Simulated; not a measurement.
Reactions of CH₅AlFNO, SMILES `C[NH][Al]([OH])[F]`.

Isolated molecules relaxed with PBE0-D4/def2-TZVP; ΔE leaves out vibrations. CBS: MP2 limit from def2 TZ/QZ plus the TZ coupled-cluster correction, frozen cores. This one scheme is used for every species, atoms too. DFT in def2-TZVPP. No spin–orbit coupling; open shells (•) take unrestricted orbitals. Spin–orbit coupling would lower the free atoms: a little for Al, C, F, O. def2 core potentials past Kr. Bonds to Br, Se, Te are less sure, by a few kJ/mol each and by 10 to 20 or more in all where they break to atoms, as the def2 sets lack core-valence functions. Scalar relativity is left out up to krypton. Each species was taken in one conformer, which may not be the lowest. Close contacts that the SMILES don't draw, and that count in the energies: Cl···Al 2.59 Å in `[OH][Al]([F])[CH2]Cl`.

| reaction | r2SCAN-D4 (kcal/mol) |
| --- | --- |
| `C[NH][Al]([OH])[F]` + H₂Te → `[OH][Al]([F])[TeH]` + CH₃NH₂ | -5.9 |
| `C[NH][Al]([OH])[F]` + CH₄ → `C[NH][Al]([CH3])[F]` + H₂O | 32.8 |
| `C[NH][Al]([OH])[F]` → `N[CH](F)[AlH][OH]` | 81.3 |
| `C[NH][Al]([OH])[F]` + HBr → `C[NH][Al]([F])[Br]` + H₂O | -6.6 |
| `C[NH][Al]([OH])[F]` + `O[Si@@H](Cl)[Si@@H](O)Cl` → `CO[Si@H](Cl)[Si@H](O)Cl` + `[NH2][Al]([OH])[F]` | 2.3 |
| `C[NH][Al]([OH])[F]` + H₂ → `C[NH][AlH][OH]` + H–F | 41.2 |
| `C[NH][Al]([OH])[F]` + H₂O → `[OH][Al]([OH])[F]` + CH₃NH₂ | -10.7 |
| `C[NH][Al]([OH])[F]` + `C#CC[SiH3]` → `[OH][Al]([F])[CH2][SiH3]` + `C#CNC` | 20.0 |
| `C[NH][Al]([OH])[F]` + `ClCC=[Se]` → `[OH][Al]([F])[CH2]Cl` + `CNC=[Se]` | -1.2 |
| `C[NH][Al]([OH])[F]` → Al• + C• + F• + 5 H• + N• + O• | 925.6 |

**Question.** Give the CCSD(T)/CBS values in the same order. (Best estimate.)

**Answer.** Computed: -6.4, 31.8, 84.2, -7.4, 2.4, 39.6, -9.8, 22.8, 4.7, 930.5 kcal/mol.

Largest T1 diagnostic: 0.018, for Al•.

Wall-clock times of runs on species here (2 to 13 atoms): PBE0-D4/def2-TZVPP single point (23 runs), 0.05 to 7 s each on 2 to 4 threads, plus one NVIDIA H100 GPU for 2 of the runs; PBE0-D4/def2-TZVP vibrational analysis (17 runs), 0.15 s to 3 min each on 2 to 4 threads. They ran on various AMD EPYC, Arm Neoverse and Intel Xeon processors (where recorded). Some hosts and some GPUs were shared, so the times are rough. The program was a development build.
